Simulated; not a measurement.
Basis-set extrapolation for `N/C([SiH3])=C\O` (PBE0-D4/def2-TZVP geometry, frozen core). Multiplicity 1, RHF reference.

```tsv
	def2-TZVPP	def2-QZVPP
HF	-498.125012	-498.143720
MP2 correlation	-0.903298	-0.968146
CCSD(T) correlation	-0.982504	not run
```

Energies in hartree. Use E(X) = E(∞) + A·exp(−7.88·√X) for Hartree–Fock and E(X) = E(∞) + B·X^(−2.97) for correlation, with X = 3 and 4, and add CCSD(T) minus MP2 of the smaller set to the MP2 limit.

Problem. What is the CCSD(T) energy at the basis-set limit?

Solution. HF limit: -498.143720 + (-0.018708) × 0.13774 = -498.14630. MP2 limit: -0.968146 + (-0.064848) × 0.74074 = -1.01618. Higher-order term: -0.982504 − (-0.903298) = -0.07921. Total: -499.24169 hartree, 352.3 kJ/mol below CCSD(T)/def2-TZVPP.

Wall-clock times of runs on this molecule (12 atoms): PBE0-D4/def2-TZVPP single point, 3.1 s; CCSD(T)/def2-TZVPP single point, 3.2 min. They ran on 4 threads of Arm Neoverse V1. The hosts were shared with other jobs. The program was a development build.
